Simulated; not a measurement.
Consider the redistribution: `C[SiH2]OB[SiH3]` + `BC1CC1` → `[SiH3]BO[SiH3]` + `BC1(C)CC1`.

Isolated molecules relaxed with PBE0-D4/def2-TZVP; ΔE leaves out vibrations. CBS: MP2 limit from def2 TZ/QZ plus the TZ coupled-cluster correction, frozen cores. Functionals use def2-TZVPP. Each species was taken in one conformer, which may not be the lowest.

Q: Is it downhill or uphill in electronic energy at CCSD(T)/CBS, and by how much? (An estimate is asked.)

A: Computed: Uphill: ΔE = +10.9 kcal/mol.

Q: What do these levels give: PBE0-D4, ωB97X-V, B2PLYP, PBE, PBE0, CCSD(T)/def2-TZVPP? (Estimate.)

A: Computed: PBE0-D4 11.6, ωB97X-V 11.0, B2PLYP 11.4, PBE 11.9, PBE0 11.9, CCSD(T)/def2-TZVPP 10.5 kcal/mol.

Largest T1 diagnostic among the species: 0.014.

Wall-clock times of runs on species here: CCSD(T)/def2-TZVPP single point (4 runs), 94 s to 10 min each. They ran on 2 to 4 threads of Arm Neoverse V1 or Arm Neoverse V2. Shared hosts; development build.
